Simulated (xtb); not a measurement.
xtb input (GFN2-xTB):

```bash
xtb mol.xyz --gfn 2 --sp --chrg 1 --uhf 0
```
mol.xyz:
```
3

Sb     0.02790645     0.01345213     0.88671510
Br     0.85130968    -1.68236795    -0.64809325
Br    -0.89197336     1.66276628    -0.64397732
```

End of the output:

```
         :::::::::::::::::::::::::::::::::::::::::::::::::::::
         ::                     SUMMARY                     ::
         :::::::::::::::::::::::::::::::::::::::::::::::::::::
         :: total energy             -10.002949525527 Eh    ::
         :: gradient norm              0.026437769038 Eh/a0 ::
         :: HOMO-LUMO gap              1.950775446615 eV    ::
         ::.................................................::
         :: SCC energy               -10.010593423050 Eh    ::
         :: -> isotropic ES            0.141028035720 Eh    ::
         :: -> anisotropic ES          0.010238345850 Eh    ::
         :: -> anisotropic XC         -0.022383752508 Eh    ::
         :: -> dispersion             -0.002839108435 Eh    ::
         :: repulsion energy           0.007643897523 Eh    ::
         :: add. restraining           0.000000000000 Eh    ::
         :: total charge               1.000000000000 e     ::
         :::::::::::::::::::::::::::::::::::::::::::::::::::::

           -------------------------------------------------
          |                Property Printout                |
           -------------------------------------------------

    * Orbital Energies and Occupations

         #    Occupation            Energy/Eh            Energy/eV
      -------------------------------------------------------------
         1        2.0000           -1.1719088             -31.8893
         2        2.0000           -1.0603993             -28.8549
         3        2.0000           -1.0259781             -27.9183
         4        2.0000           -0.7257672             -19.7491
         5        2.0000           -0.7046006             -19.1732
         6        2.0000           -0.6859349             -18.6652
         7        2.0000           -0.6722519             -18.2929
         8        2.0000           -0.6672295             -18.1562
Note: The following floating-point exceptions are signalling: IEEE_DENORMAL
normal termination of xtb
         9        2.0000           -0.6649810             -18.0951 (HOMO)
        10                         -0.5932913             -16.1443 (LUMO)
        11                         -0.4885931             -13.2953
        12                         -0.4782099             -13.0128
        13                         -0.2308546              -6.2819
        14                         -0.2200774              -5.9886
        15                         -0.2153074              -5.8588
        16                         -0.2048068              -5.5731
        17                         -0.2009521              -5.4682
        18                         -0.2001263              -5.4457
        19                         -0.2000748              -5.4443
        20                         -0.1995269              -5.4294
       ...                                ...                  ...
        27                          0.8951136              24.3573
      -------------------------------------------------------------
                  HL-Gap            0.0716897 Eh            1.9508 eV
             Fermi-level           -0.6291362 Eh          -17.1197 eV

     #   Z          covCN         q      C6AA      α(0)
     1  51 Sb       1.697     0.641   375.883    37.990
     2  35 Br       0.854     0.180   179.945    21.628
     3  35 Br       0.854     0.180   179.945    21.628

 Mol. C6AA /au·bohr⁶  :       2121.015650
 Mol. C8AA /au·bohr⁸  :     170309.503676
 Mol. α(0) /au        :         81.246278

Wiberg/Mayer (AO) data.
largest (>0.10) Wiberg bond orders for each atom

 ---------------------------------------------------------------------------
     #   Z sym  total        # sym  WBO       # sym  WBO       # sym  WBO
 ---------------------------------------------------------------------------
     1  51 Sb   3.241 --     3 Br   1.621     2 Br   1.621
     2  35 Br   1.717 --     1 Sb   1.621
     3  35 Br   1.717 --     1 Sb   1.621
 ---------------------------------------------------------------------------

Topologies differ in total number of bonds
Writing topology from bond orders to xtbtopo.mol

molecular dipole:
                 x           y           z       tot (Debye)
 q only:        0.020       0.010       0.636
   full:        0.082       0.040       2.617       6.655
molecular quadrupole (traceless):
                xx          xy          yy          xz          yz          zz
 q only:       -1.985      -2.802       1.931       0.107       0.060       0.053
  q+dip:        0.180       3.628      -4.892       0.088       0.032       4.712
   full:        2.714       6.029      -5.713      -0.083      -0.058       2.999

           -------------------------------------------------
          | TOTAL ENERGY              -10.002949525527 Eh   |
          | GRADIENT NORM               0.026437769038 Eh/α |
          | HOMO-LUMO GAP               1.950775446615 eV   |
           -------------------------------------------------

------------------------------------------------------------------------
------------------------------------------------------------------------
 total:
 SCF:
```
